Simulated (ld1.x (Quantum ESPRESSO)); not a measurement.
**fermium TM: all-electron and pseudo phase curves**

```json
{
  "Element": "fermium (Fm)",
  "Generator": "ld1.x (Quantum ESPRESSO) 7.5",
  "Type": "norm-conserving Troullier–Martins (Kleinman–Bylander form)",
  "Functional": "LDA (PZ)",
  "Relativity": "scalar-relativistic",
  "Frozen core": "[Xe] 4f14 5d10",
  "Valence charge": "22",
  "Reference configuration": "5f12 6s2 6p6 6d1 7s1 7p0",
  "Partial waves": "6s (bound): rc 1.55 bohr; 6p (bound): rc 2.25 bohr; 6d (bound): rc 4.20 bohr; 5f (bound): rc 1.25 bohr",
  "Local potential": "all-electron potential smoothed inside 3.95 bohr (lloc = -1)",
  "Core correction": "none"
}
```

Occupied shells without a wave of their own: 7s. They enter only through the test configuration that unscreens the potential.

The phase is arctan(r·u′/u) with u = r·R(r), unwrapped; energies in Ry, scanned from -6 to 5 Ry. A pole is an energy at which the radial function vanishes at the test radius. The pseudo phase is shifted by a multiple of π to meet the all-electron one at the reference energy, and phase errors are pseudo minus all-electron; the curves can meet again beyond the range given. Levels narrower than the energy grid can be missing from the lists of poles. n/a: not evaluated, since a narrow level or a reset projector energy made the automatic matching unsafe.

```csv
channel,radius (bohr),reference energy (Ry),"poles, all-electron","poles, pseudo",unbroken range about the reference energy with phases within 0.05 rad,phase error 1 Ry above the reference energy (rad)
s,4.54,-4.44,"0.02, 2.68","0.29, 3.05",below -0.7,+0.000
p,4.54,-1.85,"0.79, 3.81","0.95, 4.20",n/a,n/a
d,4.54,-0.06,"0.15, 2.11","0.15, 2.37",below 0.6,+0.402
f,4.54,-0.38,"-0.36, 1.56, 4.12","-0.36, 1.77, 4.96",below 0.4,+0.192
```

The potential misses its own reference levels by up to 1.2 eV, so it is not fit for use.

Phases in the f channel:

```csv
E (Ry),all-electron,pseudo
-6.00,1.483,1.483
-5.74,1.481,1.481
-5.48,1.479,1.479
-5.22,1.477,1.477
-4.96,1.475,1.475
-4.70,1.472,1.472
-4.44,1.470,1.470
-4.18,1.467,1.467
-3.92,1.464,1.464
-3.66,1.460,1.460
-3.40,1.456,1.456
-3.14,1.452,1.452
-2.88,1.447,1.448
-2.62,1.442,1.442
-2.36,1.436,1.436
-2.10,1.429,1.429
-1.84,1.421,1.421
-1.58,1.411,1.411
-1.32,1.399,1.399
-1.06,1.384,1.384
-0.80,1.363,1.364
-0.54,1.332,1.333
-0.28,-1.826,-1.824
-0.02,-1.898,-1.893
0.24,-2.025,-2.009
0.50,-2.389,-2.310
0.76,-3.688,-3.399
1.02,-4.407,-4.296
1.28,-4.607,-4.544
1.54,-4.706,-4.652
1.80,-4.780,-4.718
2.06,-4.861,-4.773
2.32,-5.003,-4.830
2.58,-5.523,-4.911
2.84,-7.216,-5.076
3.10,-7.612,-5.731
3.36,-7.728,-7.237
3.62,-7.786,-7.591
3.88,-7.825,-7.705
4.14,-7.856,-7.763
4.40,-7.884,-7.800
4.66,-7.914,-7.828
4.92,-7.951,-7.851
```

Timing: the calculation behind this took 3.6 s on one thread (processor not recorded).
